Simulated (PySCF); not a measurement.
C3H9Ga, SMILES C[CH](C)[GaH2].

The structure is a stationary point at B3LYP-D3(BJ)/def2-SVP. The structure was generated by enumeration; whether it is a known compound was not checked.

Two levels are set side by side: PBE/def2-TZVP (PySCF) and r2SCAN/def2-TZVP (PySCF). Same geometry, gas phase. Differences are taken from unrounded values.

```csv
quantity,r2SCAN,PBE,PBE minus r2SCAN
orbital gap (eV),4.27,3.75,-0.51
highest occupied level (eV),-6.24,-6.02,0.22
lowest empty level (eV),-1.97,-2.27,-0.30
dipole moment (D),0.76,0.77,0.01
mean polarisability (bohr³),68.6,70.2,1.6
```

Rough cost on one machine, each run with all the roots and properties that it gave: r2SCAN against PBE about 3 times.
